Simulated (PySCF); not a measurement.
Isomers of C2H10SSi2, mass 122.004 u with the commonest isotopes. The calculation used CAM-B3LYP/def2-SVPD in PySCF (dipole) on a GFN2-xTB geometry, gas phase. One conformer each, none proved a minimum here; rigid rotors.

Question: Order these by rotational constant A, largest first.
A. `[CH3:1][SiH2:2][Si@H:3]([CH3:4])[SH:5]` with C1–Si2–Si3–C4 -57°, Si2–Si3–S5–H 61°
B. `[CH3:1][C@H:2]([SiH3:3])[SiH2:4][SH:5]` with C1–C2–Si4–S5 58°, C2–Si4–S5–H 52°
C. `[SiH3:1][CH2:2][CH2:3][SiH2:4][SH:5]` with Si1–C2–C3–Si4 -178°, C2–C3–Si4–S5 -62°, C3–Si4–S5–H 50°

Answer: C (5288 MHz), A (3594 MHz), B (3186 MHz).

Question: Order these by dipole moment, smallest first.
A. `[CH3:1][SiH2:2][Si@H:3]([CH3:4])[SH:5]` with C1–Si2–Si3–C4 -57°, Si2–Si3–S5–H 61°
B. `[SiH3:1][CH2:2][CH2:3][SiH2:4][SH:5]` with Si1–C2–C3–Si4 -178°, C2–C3–Si4–S5 -62°, C3–Si4–S5–H 50°
C. `[CH3:1][C@H:2]([SiH3:3])[SiH2:4][SH:5]` with C1–C2–Si4–S5 58°, C2–Si4–S5–H 52°
D. `[CH3:1][SiH2:2][S:3][CH2:4][SiH3:5]` with C1–Si2–S3–C4 -172°, Si2–S3–C4–Si5 -89°
E. `[SiH3:1][CH:2]([SiH3:3])[CH2:4][SH:5]` with Si1–C2–C4–S5 -179°, C2–C4–S5–H -59°

Answer: D (1.12 D), E (1.34 D), B (1.63 D), C (1.88 D), A (2.41 D).

Question: Order these by out-of-plane moment Σ m c² = (Ia + Ib − Ic)/2, largest first.
A. `[SiH3:1][CH2:2][CH2:3][SiH2:4][SH:5]` with Si1–C2–C3–Si4 -178°, C2–C3–Si4–S5 -62°, C3–Si4–S5–H 50°
B. `[CH3:1][C@H:2]([SiH3:3])[SiH2:4][SH:5]` with C1–C2–Si4–S5 58°, C2–Si4–S5–H 52°
C. `[CH3:1][SiH2:2][Si@H:3]([CH3:4])[SH:5]` with C1–Si2–Si3–C4 -57°, Si2–Si3–S5–H 61°
D. `[CH3:1][SiH2:2][S:3][CH2:4][SiH3:5]` with C1–Si2–S3–C4 -172°, Si2–S3–C4–Si5 -89°
E. `[SiH3:1][CH:2]([SiH3:3])[CH2:4][SH:5]` with Si1–C2–C4–S5 -179°, C2–C4–S5–H -59°

Answer: B (63.30 u·Å²), D (26.48 u·Å²), C (21.26 u·Å²), A (15.98 u·Å²), E (14.41 u·Å²).

```csv
SMILES,point group,Ia (u·Å²),Ib (u·Å²),Ic (u·Å²),κ,μa (D),μb (D),μc (D)
[SiH3]CC[SiH2]S,C1,95.57,586.66,650.26,-0.96,1.40,0.72,0.41
C[C@H]([SiH3])[SiH2]S,C1,158.63,370.36,402.39,-0.89,1.70,0.66,0.45
C[SiH2]SC[SiH3],C1,93.91,476.36,517.31,-0.96,0.38,0.73,0.75
[SiH3]C([SiH3])CS,C1,157.38,356.95,485.51,-0.65,0.91,0.64,0.76
C[SiH2][Si@H](C)S,C1,140.61,402.12,500.21,-0.81,1.92,1.34,0.56
```

Run times: 5 timed runs behind this (TDDFT CAM-B3LYP/def2-SVPD; inputs of 15 atoms) took 58 to 75 s of wall time each (median 62 s), on one thread of Arm Neoverse N1. The hosts were shared with other jobs.
